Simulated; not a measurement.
The input (input.yaml):

```yaml
crystal:
  periodic: [false, false, false]
  atoms:
    - { symbol: Al, position_ang: [-0.8947, -0.3964, -0.5852] }
    - { symbol: C, position_ang: [1.119, -0.9189, 0.3783] }
    - { symbol: H, position_ang: [-0.8367, -1.2102, -1.9008] }
    - { symbol: H, position_ang: [-2.1432, -0.7228, 0.2853] }
    - { symbol: H, position_ang: [0.5955, 0.3174, -0.0046] }
    - { symbol: As, position_ang: [0.0667, 2.2148, -0.2597] }
    - { symbol: H, position_ang: [1.5425, -1.4495, -0.4748] }
    - { symbol: H, position_ang: [1.9088, -0.6949, 1.0898] }
    - { symbol: H, position_ang: [0.3906, -1.578, 0.8719] }
    - { symbol: H, position_ang: [-0.3549, 1.9281, 1.1724] }
    - { symbol: H, position_ang: [-1.3936, 2.5105, -0.5727] }
basis:
  gaussian: { orbitals: def2-SVP }
hamiltonian:
  xc: pbe
  dispersion: d4
relax:
  f_tol: 0.15
  max_steps: 25
  restrain:
    - { distance: [0, 5], at: 3.7, k: 30.0 }
    - { distance: [4, 1], at: 2.37, k: 30.0 }
    - { distance: [0, 1], at: 1.97, k: 30.0 }
    - { distance: [4, 5], at: 1.5, k: 30.0 }
```

Launched with:

```bash
$ dft run input.yaml --threads 2 --pin off --max-ram 3072MiB --backend cpu --events-out ev --progress --plain --runs-dir out
```

Hardware: 2 threads of Intel(R) Xeon(R) Platinum 8488C (Sapphire Rapids), with other jobs on the host.

Q: Roughly how long does this run take, and how much memory?

A: 17 s, with a peak of 0.16 GiB, for 12 ionic steps.
